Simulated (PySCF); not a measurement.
# A survey of 19F NMR shifts

- geometry: GFN2-xTB
- σ from GIAO-PBE0/pcSseg-1
- program: PySCF 2.14.0 with density-fitted response routines
- a single conformation, non-relativistic Hamiltonian, averaged over atoms made equivalent by symmetry, fast rotation or ring inversion, isolated molecule

Shieldings were converted by a linear fit to measured shifts: 19F (scatter 6.0 ppm rms, 7.0 ppm with the 5 outliers that the fit left out vs CFCl3, solution or neat liquid, with a term for F on sp3 carbon). Occasional misses reach two or three times the rms, and more in compound classes unlike the fitted ones.

Give the 19F shifts of `FC(F)O[C@H]1C=COCC1`, `CO[C@@]1(F)COC=C1CF`, `FC(F)=C(F)C[SiH2]N([SiH3])[SiH3]`, `C[C@@H]1OC[C@H](F)O1`, `FC(F)=C(F)C[SiH2]Cl`, `O=C/C=C(\F)[SiH2]C(F)(F)F`.

Answers


```csv
compound,environment,δ (ppm)
[F:1][CH:2]([F:3])[O:4][C@H:5]1[CH:6]=[CH:7][O:8][CH2:9][CH2:10]1,F3: fluorine of a CF2 group,-71.0
[F:1][CH:2]([F:3])[O:4][C@H:5]1[CH:6]=[CH:7][O:8][CH2:9][CH2:10]1,F1: fluorine of a CF2 group,-80.9
[CH3:1][O:2][C@@:3]1([F:4])[CH2:5][O:6][CH:7]=[C:8]1[CH2:9][F:10],F4: fluorine on an sp3 carbon,-100.8
[CH3:1][O:2][C@@:3]1([F:4])[CH2:5][O:6][CH:7]=[C:8]1[CH2:9][F:10],F10: fluorine on an sp3 carbon,-242.4
[F:1][C:2]([F:3])=[C:4]([F:5])[CH2:6][SiH2:7][N:8]([SiH3:9])[SiH3:10],F1: vinylic fluorine,-105.7
[F:1][C:2]([F:3])=[C:4]([F:5])[CH2:6][SiH2:7][N:8]([SiH3:9])[SiH3:10],F3: vinylic fluorine,-125.3
[F:1][C:2]([F:3])=[C:4]([F:5])[CH2:6][SiH2:7][N:8]([SiH3:9])[SiH3:10],F5: vinylic fluorine,-175.1
C[C@@H]1OC[C@H](F)O1,fluorine on an sp3 carbon,-107.6
[F:1][C:2]([F:3])=[C:4]([F:5])[CH2:6][SiH2:7][Cl:8],F3: vinylic fluorine,-104.1
[F:1][C:2]([F:3])=[C:4]([F:5])[CH2:6][SiH2:7][Cl:8],F1: vinylic fluorine,-120.6
[F:1][C:2]([F:3])=[C:4]([F:5])[CH2:6][SiH2:7][Cl:8],F5: vinylic fluorine,-174.0
[O:1]=[CH:2]/[CH:3]=[C:4](\[F:5])[SiH2:6][C:7]([F:8])([F:9])[F:10],F8/9/10: fluorine of a CF3 group (×3),-55.7
[O:1]=[CH:2]/[CH:3]=[C:4](\[F:5])[SiH2:6][C:7]([F:8])([F:9])[F:10],F5: vinylic fluorine,-102.6
```

Timing: 6 timed runs behind this (PBE0/pcSseg-1 NMR shielding; inputs of 12 to 20 atoms) took 25 s to 2.2 min of wall time each (median 52 s), on one thread of various Arm Neoverse processors. The hosts were shared with other jobs, which can slow a run.
